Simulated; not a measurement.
CoCl tetrafluorophthalocyanine (C32H12ClCoF4N8), relaxed as a singlet with RKS PBE-D4/def2-SVP, starting from the force-field geometry. Force threshold 0.03 eV/Å.

Single mean-field runs in def2-SVP are fitted with def2-universal-jkfit. The restricted singlet is unstable towards broken spin symmetry in Hartree–Fock (as tested in another run); at PBE-D4/def2-SVP this wasn't settled.

Start:

Cartesian coordinates in Å:
```
F -2.207 -1.250 -7.542
C -2.222 -0.726 -6.303
C -3.139 0.245 -5.919
C -3.116 0.788 -4.630
C -2.148 0.336 -3.708
C -1.212 -0.618 -4.075
C -1.232 -1.175 -5.365
C -0.383 -0.876 -2.974
N 0.668 -1.788 -2.925
C 1.538 -2.031 -1.852
N 1.422 -1.408 -0.554
C 2.447 -1.932 0.264
N 2.688 -1.554 1.584
C 1.962 -0.640 2.345
N 0.883 0.124 1.870
C 0.446 0.944 2.958
N -0.642 1.857 2.881
C -1.469 2.099 1.787
N -1.378 1.470 0.544
C -2.370 2.014 -0.289
N -2.613 1.647 -1.614
C -1.906 0.719 -2.377
N -0.803 -0.075 -1.930
C -3.099 2.961 0.470
C -4.190 3.765 0.141
C -4.724 4.613 1.099
F -5.774 5.423 0.802
C -4.155 4.699 2.382
C -3.048 3.886 2.695
C -2.524 3.024 1.747
C 1.290 0.700 4.054
C 1.300 1.240 5.327
C 2.269 0.808 6.249
F 2.292 1.319 7.497
C 3.191 -0.161 5.895
C 3.189 -0.694 4.616
C 2.228 -0.280 3.689
C 3.164 -2.856 -0.512
C 4.264 -3.677 -0.174
C 4.784 -4.548 -1.122
F 5.842 -5.339 -0.838
C 4.218 -4.603 -2.411
C 3.131 -3.796 -2.747
C 2.586 -2.937 -1.780
H -3.866 0.569 -6.620
H -3.850 1.544 -4.340
H -0.495 -1.915 -5.654
H -4.621 3.711 -0.840
H -4.560 5.375 3.114
H -2.613 3.919 3.712
H 0.575 2.002 5.607
H 3.942 -0.497 6.594
H 3.896 -1.450 4.316
H 4.706 -3.641 0.803
H 4.633 -5.306 -3.166
H 2.679 -3.858 -3.726
Co -0.238 -0.275 0.127
Cl -1.641 -1.893 0.820
```

**Question.** Estimate the energy that the relaxation releases and the steps that it takes.

**Answer.** 373.2 kJ/mol, in 6 steps; 2.2 min on 4 threads of AMD EPYC 7R13 on a shared host and a share (37 GiB) of an NVIDIA H100 80GB HBM3. No frequencies were taken in this run, so the end may be a saddle point.

**Question.** Does the start keep its bonding and symmetry?

**Answer.** By distances, no bond broke or formed. The bond that changes most is N23–Co57, from 2.14 to 1.92 Å (atoms count from 1). Point group C4 at the start, C4 at the end, both within 0.05 Å; within 0.015 Å the end is C2.

**Question.** Predict the relaxed structure.

**Answer.** 
Cartesian coordinates in Å:
```
F -2.1997 -1.2559 -7.3873
C -2.1542 -0.7474 -6.1441
C -3.1096 0.2334 -5.7924
C -3.1015 0.7932 -4.5101
C -2.1243 0.3431 -3.6091
C -1.1821 -0.6371 -3.9811
C -1.1721 -1.2071 -5.2605
C -0.3336 -0.8525 -2.8163
N 0.6566 -1.7264 -2.8211
C 1.4226 -1.9133 -1.7627
N 1.3408 -1.2700 -0.5350
C 2.3229 -1.8164 0.2737
N 2.5895 -1.5215 1.5332
C 1.8929 -0.6181 2.1969
N 0.8306 0.1432 1.7282
C 0.3961 0.9247 2.7853
N -0.6076 1.7831 2.7969
C -1.3550 1.9914 1.7292
N -1.2333 1.3943 0.4817
C -2.2551 1.8948 -0.3073
N -2.5361 1.5831 -1.5597
C -1.8257 0.6958 -2.2303
N -0.7243 -0.0203 -1.7810
C -3.0324 2.8747 0.4401
C -4.1311 3.6650 0.0793
C -4.6283 4.5142 1.0734
F -5.6831 5.2978 0.7915
C -4.0725 4.5903 2.3710
C -2.9731 3.7946 2.7116
C -2.4614 2.9351 1.7274
C 1.2284 0.6905 3.9581
C 1.2084 1.2489 5.2425
C 2.1814 0.7786 6.1307
F 2.2147 1.2731 7.3799
C 3.1397 -0.1987 5.7775
C 3.1454 -0.7426 4.4883
C 2.1752 -0.2844 3.5838
C 3.0877 -2.8108 -0.4674
C 4.1818 -3.6065 -0.1045
C 4.6714 -4.4644 -1.0949
F 5.7194 -5.2559 -0.8097
C 4.1145 -4.5416 -2.3920
C 3.0233 -3.7364 -2.7365
C 2.5174 -2.8702 -1.7551
H -3.8475 0.5361 -6.5491
H -3.8327 1.5575 -4.2104
H -0.4424 -1.9714 -5.5596
H -4.5829 3.6251 -0.9209
H -4.5271 5.2848 3.0919
H -2.5217 3.8340 3.7132
H 0.4751 2.0090 5.5434
H 3.8685 -0.5120 6.5386
H 3.8793 -1.5037 4.1872
H 4.6331 -3.5673 0.8960
H 4.5611 -5.2453 -3.1090
H 2.5711 -3.7764 -3.7377
Co -0.0234 -0.0270 0.0116
Cl -1.3748 -1.5888 0.6829
```
Bond lengths: 32 × C–C 1.40 to 1.46 Å; 16 × C–N 1.32 to 1.39 Å; 4 × Co–N 1.92 Å; 4 × C–F 1.34 Å; 1 × Cl–Co 2.17 Å; 12 × C–H 1.10 Å.
